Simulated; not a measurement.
Fr III, 85 electrons, occupied as [Hg] 6p5 (the NIST ground configuration). Method: scalar-relativistic Kohn-Sham, SOGGA, spin-polarised, spherical densities, point nucleus; open shells are filled with parallel spins first (spin-orbit coupling, left out, can overturn this in heavy ions); computed with a radial shooting solver on a logarithmic mesh with Libxc functionals.

Radial electron density D(r) = 4 pi r^2 rho(r):

| r (bohr) | D(r) (e/bohr) | spin D(r) |
|---|---|---|
| 0.001761 | 34.93 | -0.0000439 |
| 0.002067 | 42.35 | -0.0000459 |
| 0.002425 | 50.88 | -0.0000427 |
| 0.002823 | 59.94 | -0.0000311 |
| 0.003313 | 70.36 | -0.00000282 |
| 0.003888 | 81.36 | 0.0000529 |
| 0.004563 | 92.48 | 0.000154 |
| 0.005355 | 103.0 | 0.000326 |
| 0.006284 | 112.2 | 0.000609 |
| 0.007315 | 118.9 | 0.00103 |
| 0.008585 | 122.9 | 0.00171 |
| 0.01007 | 123.4 | 0.00271 |
| 0.01182 | 120.7 | 0.00414 |
| 0.01387 | 115.8 | 0.00610 |
| 0.01628 | 111.0 | 0.00861 |
| 0.01911 | 109.0 | 0.0116 |
| 0.02224 | 112.3 | 0.0145 |
| 0.0261 | 122.6 | 0.0171 |
| 0.03063 | 138.4 | 0.0182 |
| 0.03594 | 155.3 | 0.0168 |
| 0.04218 | 166.5 | 0.0124 |
| 0.0495 | 166.6 | 0.00574 |
| 0.05763 | 156.2 | -0.000178 |
| 0.06762 | 141.0 | -0.00178 |
| 0.07936 | 132.4 | 0.00485 |
| 0.09313 | 137.6 | 0.0185 |
| 0.1093 | 151.9 | 0.0309 |
| 0.1282 | 159.7 | 0.0306 |
| 0.1493 | 149.0 | 0.0161 |
| 0.1752 | 122.0 | 0.0000251 |
| 0.2056 | 98.55 | 0.00592 |
| 0.2413 | 95.05 | 0.0375 |
| 0.2831 | 106.3 | 0.0631 |
| 0.3323 | 110.8 | 0.0478 |
| 0.3868 | 96.65 | 0.00902 |
| 0.4539 | 69.72 | 0.00419 |
| 0.5327 | 46.92 | 0.0698 |
| 0.6251 | 36.11 | 0.147 |
| 0.7336 | 32.36 | 0.139 |
| 0.8609 | 28.04 | 0.0413 |
| 1.01 | 21.20 | -0.0190 |
| 1.176 | 14.70 | 0.0736 |
| 1.38 | 9.995 | 0.317 |
| 1.62 | 7.357 | 0.567 |
| 1.901 | 5.577 | 0.669 |
| 2.23 | 3.882 | 0.581 |
| 2.618 | 2.281 | 0.381 |
| 3.047 | 1.126 | 0.196 |
| 3.576 | 0.4232 | 0.0737 |
| 4.196 | 0.1223 | 0.0206 |
| 4.924 | 0.02569 | 0.00409 |
| 5.779 | 0.003709 | 0.000536 |
| 6.782 | 0.0003484 | 0.0000434 |

D(r) has 4 maxima, at r = 0.00953, 0.0457, 0.127, 0.319 bohr, and minima at 0.0188, 0.0813, 0.228 bohr, inside which lie 1.85, 10.93, 30.10 electrons.

Cost: the calculation behind this took 0.33 s of wall time on one thread (processor not recorded).
